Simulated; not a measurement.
The numbers below are computed, except where a source is named.
Pa V, configuration [Rn] 5f1.

Level of theory: Dirac Kohn-Sham, PBE, spin-unpolarised, spherical densities, finite nucleus; open shells fill j = l - 1/2 first; Fermi nuclear charge, rms radius 5.6995 fm (a radial shooting solver on a logarithmic mesh with Libxc functionals).

Energy parts (eV):
total: -742433.99
kinetic: 902820.44
electron-nucleus: -1906838.82
Hartree: 274310.91
exchange-correlation: -12726.52

Orbitals (lengths in bohr, moments of r in powers of bohr):
orbital  occ.  eigenvalue (eV)      <r>   <1/r>       <r^4>
1s1/2       2        -112666.6  0.01388   120.1   2.080e-07
2s1/2       2        -20986.84  0.05750   30.30  0.00002838
2p1/2       2        -20250.44  0.04661   30.28  0.00001626
2p3/2       4        -16625.54  0.05670   22.50  0.00003017
3s1/2       2        -5305.773   0.1496   11.04    0.001010
3p1/2       2        -4966.697   0.1406   10.96   0.0008572
3p3/2       4        -4134.007   0.1588   8.903    0.001346
3d3/2       4        -3587.584   0.1370   8.806   0.0008546
3d5/2       6        -3417.612   0.1424   8.386   0.0009730
4s1/2       2        -1369.803   0.3258   4.731     0.02065
4p1/2       2        -1216.709   0.3242   4.623     0.02107
4p3/2       4        -1000.851   0.3605   3.917     0.03181
4d3/2       4        -754.4288   0.3578   3.735     0.03369
4d5/2       6        -714.5946   0.3688   3.588     0.03780
4f5/2       6        -391.1186   0.3596   3.316     0.04144
4f7/2       8        -380.8486   0.3651   3.260     0.04383
5s1/2       2        -330.7259   0.6827   2.089      0.3808
5p1/2       2        -271.7223   0.7111   1.978      0.4605
5p3/2       4        -221.3936   0.7896   1.719      0.6998
5d3/2       4        -134.5475   0.8878   1.497       1.208
5d5/2       6        -127.0740   0.9156   1.443       1.368
5f5/2       1         -38.1665    1.377  0.9485       9.428
5f7/2       0         -37.3161    1.404  0.9296       10.17
6s1/2       2         -80.8939    1.482  0.8980       8.413
6p1/2       2         -63.3234    1.633  0.8059       12.71
6p3/2       4         -54.1926    1.823  0.7079       19.60

The highest occupied level is 5f5/2 at -38.167 eV. The electron density at the nucleus is 5.723e+06 e/bohr^3. For comparison, the ionisation energy in NIST's Atomic Spectra Database is 44.3 eV (theoretical). In exact Kohn-Sham theory the highest level is minus the ionisation energy, but local and semilocal functionals leave it too shallow, through self-interaction and a potential that decays too fast; potentials with the right tail come closer.

Beside tabulated values, note that spin-unpolarised runs miss the spin-polarisation part of the exchange energy of open shells.

The run behind this took 0.2 s on one thread (processor not recorded).
